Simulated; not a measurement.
Reactions of `B[SiH](C)[SiH3]`.

Isolated molecules relaxed with PBE0-D4/def2-TZVP; ΔE leaves out vibrations. CBS: MP2 limit from def2 TZ/QZ plus the TZ coupled-cluster correction, frozen cores. This one scheme is used for every species. DFT in def2-TZVPP. Triplets are unrestricted, without spin–orbit coupling. Elements past krypton have def2 core potentials. For In outer-core shells are correlated without core-valence functions, which leaves a few kJ/mol of doubt a bond. One conformer a species, not always the lowest.

```tsv
reaction	CCSD(T)/CBS(def2) (kcal/mol)
`B[SiH](C)[SiH3]` + `[NH2][In]([OH])[SH]` → `[NH2][In]([SH])[O][SiH3]` + `B[SiH2]C`	-23.7
`B[SiH](C)[SiH3]` + `NBN` → `C[SiH]([SiH3])BN` + `BN`	-14.1
`B[SiH](C)[SiH3]` + `FC([SiH3])S` → `CSC(F)[SiH3]` + `B[SiH2][SiH3]`	?
`B[SiH](C)[SiH3]` → `B[SiH2][SiH3]` + `[CH2]` (triplet)	112.7
```

(1) Fill in the missing values. (Best estimate.)

Largest T1 diagnostic: 0.015, for `[NH2][In]([OH])[SH]`.

Results:

(1) Computed: `B[SiH](C)[SiH3]` + `FC([SiH3])S` → `CSC(F)[SiH3]` + `B[SiH2][SiH3]`: +9.2 kcal/mol.

Wall times of runs on species here (3 to 15 atoms): PBE0-D4/def2-TZVPP single point (11 runs), 0.5 to 15 s each; PBE0-D4/def2-TZVP vibrational analysis (8 runs), 1.9 s to 2.6 min each. They ran on 2 to 4 threads of various AMD EPYC and Arm Neoverse processors (where recorded). Some hosts were shared with other jobs. The program was a development build.
